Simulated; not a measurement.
Method: PBE0-D3(BJ)/def2-SVP // PBE-D3(BJ)/def2-SVP. Isolated molecules, 0 K electronic values unless said otherwise.

Reference species: Ge14H20 rod of 2 cages (neutral, multiplicity 1).

| Property | Value |
|---|---|
| HOMO–LUMO gap | 6.22 eV |
| LUMO | -0.83 eV |
| dipole moment | 0.00 D |

After one change: the HOMO–LUMO gap goes up by 0.63 eV; the LUMO rises by 0.11 eV; the dipole moment stays essentially unchanged.

Q: What was changed between the two runs? The new species is one of these.
A) Ge10H16 rod of 1 cage
B) Ge18H24 rod of 3 cages
C) Ge26H32 rod of 5 cages

A: A, Ge10H16 rod of 1 cage
